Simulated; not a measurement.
Consider the ligand exchange at a B–N bond: `CNB(F)S` + NH₃ → `NB(F)S` + CH₃NH₂.

Isolated molecules relaxed with PBE0-D4/def2-TZVP; ΔE leaves out vibrations. CBS: MP2 limit from def2 TZ/QZ plus the TZ coupled-cluster correction, frozen cores. This one scheme is used for every species. DFT in def2-TZVPP. B3LYP here is the variant with VWN-RPA as its local correlation; programs differ in this. One conformer a species, not always the lowest.

Q: Is it downhill or uphill in electronic energy at CCSD(T)/CBS, and by how much? (Best estimate.)

A: the program gave: Uphill: ΔE = +11.1 kJ/mol.

Q: What do these levels give: PBE0-D4, PBE0, B3LYP, MP2/def2-TZVPP, CCSD(T)/def2-TZVPP, HF/CBS(def2)? (An estimate is asked.)

A: The calculation gave: PBE0-D4 9.1, PBE0 7.1, B3LYP 6.1, MP2/def2-TZVPP 11.3, CCSD(T)/def2-TZVPP 10.7, HF/CBS(def2) 3.0 kJ/mol.

Largest T1 diagnostic among the species: 0.012.

In def2-TZVPP, CCSD(T) changes the Hartree–Fock value by +7.7 kJ/mol (the triples alone add +1.3 kJ/mol) and MP2 changes it by +8.4 kJ/mol. The D4 term adds +3.4 kJ/mol with B3LYP and +2.1 kJ/mol with PBE0; it sums over pairs of atoms, weighted by their polarisabilities, and B3LYP, whose exchange is more repulsive, gets the larger term.

Wall-clock times of runs on species here (4 to 10 atoms): PBE0-D4/def2-TZVPP single point (4 runs), 0.46 to 2.2 s each on 2 to 4 threads; PBE0-D4/def2-TZVP vibrational analysis (2 runs), 7.5 to 25 s each on 2 threads. They ran on AMD EPYC 7R13 or Intel Xeon Platinum 8488C (where recorded). Some hosts were shared with other jobs. The program was a development build.
